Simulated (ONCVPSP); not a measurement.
# PBE ONCV dataset for Pt (Z = 78), scalar-relativistic all-electron reference.

Input for ONCVPSP 4.0.1:

```
# ATOM AND REFERENCE CONFIGURATION
# atsym  z   nc   nv     iexc    psfile
  Pt 78.00    9    4        4      upf
#
#   n    l    f
    1    0    2.00
    2    0    2.00
    2    1    6.00
    3    0    2.00
    3    1    6.00
    3    2   10.00
    4    0    2.00
    4    1    6.00
    4    2   10.00
    4    3   14.00
    5    0    2.00
    5    1    6.00
    5    2    8.00
#
# PSEUDOPOTENTIAL AND OPTIMIZATION
# lmax
    3
#
#   l,   rc,      ep,       ncon, nbas, qcut
    0    0.95    0.00    4    8    5.70
    1    1.90    0.00    5   10    7.20
    2    1.60    0.00    4    8    6.60
    3    0.65    0.00    5   10   27.10
#
# LOCAL POTENTIAL
# lloc, lpopt,  rc(5),   dvloc0
    4    5    0.60    0.00
#
# VANDERBILT-KLEINMAN-BYLANDER PROJECTORs
# l, nproj, debl
    0    2    1.20
    1    2    2.90
    2    1    0.50
    3    2    2.20
#
# MODEL CORE CHARGE
# icmod, fcfact, rcfact
    0    0.00    0.00
#
# LOG DERIVATIVE ANALYSIS
# epsh1, epsh2, depsh
   -6.00    5.00    0.04
#
# OUTPUT GRID
# rlmax, drl
    6.00    0.01
#
# TEST CONFIGURATIONS
# ncnf
    4
# nvcnf
#   n    l    f
    5
    4    3   14.00
    5    0    2.00
    5    1    6.00
    5    2    9.00
    6    0    1.00
#
    4
    4    3   14.00
    5    0    2.00
    5    1    6.00
    5    2    9.00
#
    4
    4    3   14.00
    5    0    2.00
    5    1    6.00
    5    2    7.00
#
    4
    4    3   13.00
    5    0    2.00
    5    1    6.00
    5    2   10.00
#
```

Command:

```bash
oncvpsp.x < Pt.dat > Pt.out
```

Output (shortened: citation, most of the input echo, consistency checks and plot data are left out):

```
ONCVPSP  (Optimized Norm-Conservinng Vanderbilt PSeudopotential)
scalar-relativistic version 4.0.1

#   n    l    f        energy (Ha)
    1    0    2.00    -2.8833645E+03
    2    0    2.00    -5.0715874E+02
    2    1    6.00    -4.3956215E+02
    3    0    2.00    -1.1971931E+02
    3    1    6.00    -1.0003817E+02
    3    2   10.00    -7.8717014E+01
    4    0    2.00    -2.6332953E+01
    4    1    6.00    -1.9880081E+01
    4    2   10.00    -1.2048652E+01
    4    3   14.00    -3.3477511E+00
    5    0    2.00    -4.5116062E+00
    5    1    6.00    -2.8239775E+00
    5    2    8.00    -9.5099938E-01

Reference configufation results
  iterations    23
  all-electron total energy (Ha)   -1.84124439D+04

Begin loop to  construct optimized pseudo wave functions
and semi-local pseudopoentials for all angular momenta

WARNING wellstate: negative energy specified for n= 6 l=  0
WARNING scattering state with energy  0.25000000
WARNING will be used for the first projector

   Wellstate for l =  0  n =  7
     eigenvalue =   0.2500
     asymptotic potential =   0.7500
     half-point radius =  3.2638

Calculating optimized projector #   1

 for l=   0

    Fraction of norm inside rc  0.527959
    Optimizing pswf for qcut=   5.71 a_B^-1,  ecut=  16.30 Ha
    Residual kinetic energy error=  1.54D-01 Ha

    Energy error per electron        Cutoff
         Ha          eV             Ha
         0.01000     0.27211      136.32
         0.00100     0.02721      186.20
         0.00010     0.00272      213.35
         0.00001     0.00027      317.57

Calculating optimized projector #   2

 for l=   0

    Fraction of norm inside rc  0.022828
    Optimizing pswf for qcut=   5.71 a_B^-1,  ecut=  16.30 Ha
    Residual kinetic energy error=  2.28D-02 Ha

    Energy error per electron        Cutoff
         Ha          eV             Ha
         0.01000     0.27211       20.36
         0.00100     0.02721       89.10
         0.00010     0.00272      242.30
         0.00001     0.00027      281.12

WARNING wellstate: moderately localized bound state found for n= 6 l=  1
WARNING scattering state with energy  0.05000000
WARNING will be used for the first projector

   Wellstate for l =  1  n =  7
     eigenvalue =   0.0500
     asymptotic potential =   0.5500
     half-point radius =  5.5937

Calculating optimized projector #   1

 for l=   1

    Fraction of norm inside rc  0.967907
    Optimizing pswf for qcut=   7.20 a_B^-1,  ecut=  25.90 Ha
    Residual kinetic energy error=  1.61D-06 Ha

    Energy error per electron        Cutoff
         Ha          eV             Ha
         0.01000     0.27211       11.65
         0.00100     0.02721       14.62
         0.00010     0.00272       16.90
         0.00001     0.00027       19.51

Calculating optimized projector #   2

 for l=   1

    Fraction of norm inside rc  0.067180
    Optimizing pswf for qcut=   7.20 a_B^-1,  ecut=  25.90 Ha
    Residual kinetic energy error=  3.31D-06 Ha

    Energy error per electron        Cutoff
         Ha          eV             Ha
         0.01000     0.27211        8.89
         0.00100     0.02721       12.03
         0.00010     0.00272       14.58
         0.00001     0.00027       22.57

Calculating optimized projector #   1

 for l=   2

    Fraction of norm inside rc  0.599116
    Optimizing pswf for qcut=   6.60 a_B^-1,  ecut=  21.80 Ha
    Residual kinetic energy error=  1.34D-04 Ha

    Energy error per electron        Cutoff
         Ha          eV             Ha
         0.01000     0.27211       14.86
         0.00100     0.02721       18.74
         0.00010     0.00272       22.98
         0.00001     0.00027       54.82

WARNING wellstate: negative energy specified for n= 5 l=  3
WARNING scattering state with energy  0.25000000
WARNING will be used for the first projector

   Wellstate for l =  3  n =  5
     eigenvalue =   0.2500
     asymptotic potential =   0.7500
     half-point radius =  3.5642

Calculating optimized projector #   1

 for l=   3

    Fraction of norm inside rc  0.764279
    Optimizing pswf for qcut=  27.11 a_B^-1,  ecut= 367.57 Ha
    Residual kinetic energy error=  5.12D-05 Ha

    Energy error per electron        Cutoff
         Ha          eV             Ha
         0.01000     0.27211      291.58
         0.00100     0.02721      328.07
         0.00010     0.00272      357.32
         0.00001     0.00027      841.09

Calculating optimized projector #   2

 for l=   3

    Fraction of norm inside rc  0.007157
    Optimizing pswf for qcut=  27.11 a_B^-1,  ecut= 367.57 Ha
    Residual kinetic energy error=  1.43D-06 Ha

    Energy error per electron        Cutoff
         Ha          eV             Ha
         0.01000     0.27211      200.79
         0.00100     0.02721      262.56
         0.00010     0.00272      308.27
         0.00001     0.00027      341.55

Construct Vanderbilt / Kleinmman-Bylander projectors

B matrix Hermiticity error, ll=   0
   1   2   -7.3226E-04

  Orthonormal projector coefficients  5.0559E+01  1.0458E+01

B matrix Hermiticity error, ll=   1
   1   2   -3.1666E-04

  Orthonormal projector coefficients  2.5759E+01  1.4317E+00

B matrix Hermiticity error, ll=   3
   1   2    5.9340E-04

  Orthonormal projector coefficients -5.7037E+01 -1.5333E+01

Pseudoatom total energy -527.861271

Diagnostic tests using Vanderbilt-Kleinman-Bylander pseudopotentials
  1 or more projectors used as specified by nproj input data

   l    rcore       rmatch      e in        delta e   norm test  slope test

   0   0.9537949   0.9827542  -4.5116062  -0.0000921   1.0002929   1.0003854
   0   0.9537949   0.9827542   0.2500000   0.0000242   1.0008641   1.0008641

   1   1.9090653   1.9670286  -2.8239775   0.0000041   1.0002271   1.0002215
   1   1.9090653   1.9670286   0.0500000   0.0000215   1.0001848   1.0001848

   2   1.6050159   1.6537477  -0.9509994  -0.0000024   1.0000004   1.0000132

   3   0.6504056   0.6701533  -3.3477511  -0.0000062   1.0007536   1.0006905
   3   0.6504056   0.6701533   0.2500000  -0.0003288   1.0013184   1.0013184

 Testing for bound ghosts
   n   l    E NL Schr. Eq   E Basis Diag.   E Cutoff

       0                      -25.290373    287.32  WARNING - GHOST(-)
   1   0       -4.511698       -4.510946    287.32

       1                       -8.609595    137.92  WARNING - GHOST(-)
   2   1       -2.823973       -2.823967    137.92

   3   2       -0.951002       -0.949491    100.13

   4   3       -3.347757       -3.343032   1444.14

 Testing for highly-localized positive-energy ghosts
       l    <radius>/rc     E Basis Diag.   E Cutoff

       2        0.553550       -0.117654    100.13  WARNING - GHOST(+)

Test configuration 0

   n   l     f        eae           eps        diff
   1   0  2.0000-2883.36447650
   2   0  2.0000 -507.15873813
   2   1  6.0000 -439.56215014
   3   0  2.0000 -119.71931376
   3   1  6.0000 -100.03816843
   3   2 10.0000  -78.71701409
   4   0  2.0000  -26.33295258
   4   1  6.0000  -19.88008133
   4   2 10.0000  -12.04865177
   4   3 14.0000   -3.34775115   -3.34775730   -6.15D-06
   5   0  2.0000   -4.51160619   -4.51169830   -9.21D-05
   5   1  6.0000   -2.82397749   -2.82397342    4.07D-06
   5   2  8.0000   -0.95099938   -0.95100182   -2.44D-06

    Total energies and differences
      AE_ref= -1.84124439D+04  AE_tst= -1.84124439D+04  dif=  0.00D+00
      PS_ref= -5.27861271D+02  PS_tst= -5.27861271D+02  dif= -1.71D-12
      PSP excitation error=  1.71D-12

Test configuration 1

   n   l     f        eae           eps        diff
   1   0  2.0000-2882.58977367
   2   0  2.0000 -506.38549181
   2   1  6.0000 -438.78887724
   3   0  2.0000 -118.94638657
   3   1  6.0000  -99.26524108
   3   2 10.0000  -77.94410828
   4   0  2.0000  -25.56009571
   4   1  6.0000  -19.10726267
   4   2 10.0000  -11.27592159
   4   3 14.0000   -2.57529182   -2.58127275   -5.98D-03
   5   0  2.0000   -3.74179352   -3.74431546   -2.52D-03
   5   1  6.0000   -2.05865417   -2.06050601   -1.85D-03
   5   2  9.0000   -0.22568882   -0.22619139   -5.03D-04
   6   0  1.0000   -0.20797764   -0.20794058    3.71D-05

    Total energies and differences
      AE_ref= -1.84124439D+04  AE_tst= -1.84135155D+04  dif= -1.07D+00
      PS_ref= -5.27861271D+02  PS_tst= -5.28933511D+02  dif= -1.07D+00
      PSP excitation error=  6.17D-04

Test configuration 2

   n   l     f        eae           eps        diff
   1   0  2.0000-2882.89240984
   2   0  2.0000 -506.68531004
   2   1  6.0000 -439.08875233
   3   0  2.0000 -119.24688898
   3   1  6.0000  -99.56574982
   3   2 10.0000  -78.24436605
   4   0  2.0000  -25.86106209
   4   1  6.0000  -19.40820667
   4   2 10.0000  -11.57675623
   4   3 14.0000   -2.87621042   -2.88475440   -8.54D-03
   5   0  2.0000   -4.04436786   -4.04728642   -2.92D-03
   5   1  6.0000   -2.36315234   -2.36521932   -2.07D-03
   5   2  9.0000   -0.52566799   -0.52627688   -6.09D-04

    Total energies and differences
      AE_ref= -1.84124439D+04  AE_tst= -1.84131776D+04  dif= -7.34D-01
      PS_ref= -5.27861271D+02  PS_tst= -5.28595464D+02  dif= -7.34D-01
      PSP excitation error=  4.55D-04

Test configuration 3

   n   l     f        eae           eps        diff
   1   0  2.0000-2883.90083496
   2   0  2.0000 -507.69692379
   2   1  6.0000 -440.10034570
   3   0  2.0000 -120.25504433
   3   1  6.0000 -100.57389057
   3   2 10.0000  -79.25320425
   4   0  2.0000  -26.86717748
   4   1  6.0000  -20.41421329
   4   2 10.0000  -12.58272502
   4   3 14.0000   -3.88099001   -3.86772925    1.33D-02
   5   0  2.0000   -5.03602414   -5.03154317    4.48D-03
   5   1  6.0000   -3.33861310   -3.33529674    3.32D-03
   5   2  7.0000   -1.42458938   -1.42323652    1.35D-03

    Total energies and differences
      AE_ref= -1.84124439D+04  AE_tst= -1.84112599D+04  dif=  1.18D+00
      PS_ref= -5.27861271D+02  PS_tst= -5.26677688D+02  dif=  1.18D+00
      PSP excitation error=  3.69D-04

Test configuration 4

   n   l     f        eae           eps        diff
   1   0  2.0000-2883.32205855
   2   0  2.0000 -507.15522143
   2   1  6.0000 -439.55281523
   3   0  2.0000 -119.78595356
   3   1  6.0000 -100.10355893
   3   2 10.0000  -78.77651261
   4   0  2.0000  -26.32367890
   4   1  6.0000  -19.85128452
   4   2 10.0000  -12.00050335
   4   3 13.0000   -3.27889350   -3.23193732    4.70D-02
   5   0  2.0000   -4.19088289   -4.15847913    3.24D-02
   5   1  6.0000   -2.46757663   -2.45474620    1.28D-02
   5   2 10.0000   -0.56441375   -0.55427671    1.01D-02

    Total energies and differences
      AE_ref= -1.84124439D+04  AE_tst= -1.84106441D+04  dif=  1.80D+00
      PS_ref= -5.27861271D+02  PS_tst= -5.26067154D+02  dif=  1.79D+00
      PSP excitation error=  5.63D-03
```

Note: ghosts flagged at negative energy: s at -688.2 eV, p at -234.3 eV, d at -3.2 eV; no localised positive-energy state flagged. A true bound ghost makes a file unfit for plane-wave use.

The run took about 7 s on one core of a shared server CPU.
